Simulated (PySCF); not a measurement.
C4H3NO, SMILES C1COC=1C#N. Heavy atoms are numbered as in [N:1]#[C:2][C:3]1=[CH:4][CH2:5][O:6]1. Hydrogens are named by the atom that carries them.

Coordinates come from a B3LYP-D3(BJ)/def2-SVP optimisation. The structure was generated by enumeration, and PubChem lists no compound with its InChIKey, so it may never have been made.

Method: M06-2X/def2-TZVP run with PySCF.

Atomic charges (e), one atom of each kind:

```json
[
 {"atom": "N1", "IAO": "-0.19", "Mulliken": "0.03", "Löwdin": "0.10", "meta-Löwdin": "-0.17"},
 {"atom": "C2", "IAO": "0.13", "Mulliken": "-0.19", "Löwdin": "-0.14", "meta-Löwdin": "0.10"},
 {"atom": "C3", "IAO": "0.18", "Mulliken": "0.30", "Löwdin": "-0.26", "meta-Löwdin": "0.18"},
 {"atom": "C4 (CH)", "IAO": "-0.22", "Mulliken": "-0.26", "Löwdin": "-0.11", "meta-Löwdin": "-0.19"},
 {"atom": "C5 (CH2)", "IAO": "-0.03", "Mulliken": "-0.05", "Löwdin": "-0.22", "meta-Löwdin": "0.02"},
 {"atom": "O6", "IAO": "-0.38", "Mulliken": "-0.30", "Löwdin": "0.22", "meta-Löwdin": "-0.37"},
 {"atom": "H on C4", "IAO": "0.18", "Mulliken": "0.17", "Löwdin": "0.14", "meta-Löwdin": "0.15"},
 {"atom": "H on C5", "IAO": "0.17", "Mulliken": "0.15", "Löwdin": "0.14", "meta-Löwdin": "0.14"}
]
```

Computed Mayer and Wiberg (Löwdin basis) orders of the bonds:
```tsv
bond	Mayer	Wiberg
N1–C2	2.99	3.27
C2–C3	0.99	1.28
C3–C4	1.75	1.81
C4–C5	1.09	1.21
C3–O6	1.05	1.48
C5–O6	0.94	1.28
```
